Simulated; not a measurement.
C₁₂H₁₀N₂Zr⁻, that is ZrCp2(CN)2 with one electron more. The state is a doublet with charge -1. Geometry PBE-D4/def2-SVP, that of the neutral singlet; atoms count from 1.

Cartesian coordinates in Å:
```
Zr 0.1351 0.2815 -0.2612
C -1.6933 -0.1131 1.4008
C -2.3176 0.4491 0.2501
C -1.8521 1.7934 0.1078
C -0.9414 2.0605 1.1690
C -0.8292 0.8765 1.9619
H -1.8569 -1.1240 1.7936
H -3.0237 -0.0570 -0.4200
H -2.1368 2.4880 -0.6912
H -0.4067 3.0012 1.3403
H -0.2005 0.7601 2.8538
C 1.0281 -1.7931 0.7807
C 2.1626 -1.1485 0.2098
C 1.9984 -1.1434 -1.2082
C 0.7785 -1.8129 -1.5183
C 0.1668 -2.2014 -0.2900
H 0.8597 -1.9705 1.8502
H 3.0042 -0.7100 0.7583
H 2.6842 -0.6857 -1.9321
H 0.3741 -1.9782 -2.5231
H -0.7788 -2.7485 -0.1889
C -0.5991 0.6224 -2.3529
N -0.9726 0.8330 -3.4524
C 1.7748 1.7681 0.1023
N 2.6422 2.5526 0.2598
```

In the def2 sets Zr takes a core potential; there is no spin–orbit coupling. Single mean-field runs in def2-TZVP are fitted with def2-universal-jkfit.

Estimate the Mulliken populations from the PBE0/def2-TZVP orbitals of the program.


```
atom  charge (e)  spin (α − β)  d electrons
 Zr1        0.54          0.87         2.47
  C2       -0.18          0.00            –
  C3       -0.17          0.04            –
  C4       -0.19          0.01            –
  C5       -0.18         -0.02            –
  C6       -0.19          0.02            –
  H7        0.11          0.00            –
  H8        0.13          0.00            –
  H9        0.15          0.00            –
 H10        0.15          0.00            –
 H11        0.12          0.00            –
 C12       -0.19         -0.02            –
 C13       -0.17          0.02            –
 C14       -0.17          0.05            –
 C15       -0.17          0.00            –
 C16       -0.21         -0.01            –
 H17        0.11          0.00            –
 H18        0.14          0.00            –
 H19        0.14          0.00            –
 H20        0.15          0.00            –
 H21        0.11          0.00            –
 C22       -0.30         -0.10            –
 N23       -0.21          0.13            –
 C24       -0.29         -0.10            –
 N25       -0.21          0.13            –
```
Mulliken values depend strongly on the basis.

Where does the spin sit?

Summed by element: Zr 0.87, C -0.12, H -0.01, N 0.25, of 1 unpaired in all. Largest on single atoms: Zr1 0.87, N23 0.13, N25 0.13.

And the Mayer bond orders between heavy atoms (over 0.3)?

Zr1–C2 0.31 (2.50 Å); Zr1–C22 0.86 (2.24 Å); Zr1–C24 0.86 (2.24 Å); C2–C3 1.27 (1.42 Å); C2–C6 1.24 (1.43 Å); C3–C4 1.28 (1.43 Å); C4–C5 1.35 (1.42 Å); C5–C6 1.32 (1.43 Å); C12–C13 1.31 (1.42 Å); C12–C16 1.25 (1.43 Å); C13–C14 1.28 (1.43 Å); C14–C15 1.29 (1.43 Å); C15–C16 1.33 (1.43 Å); C22–N23 2.84 (1.18 Å); C24–N25 2.83 (1.18 Å).
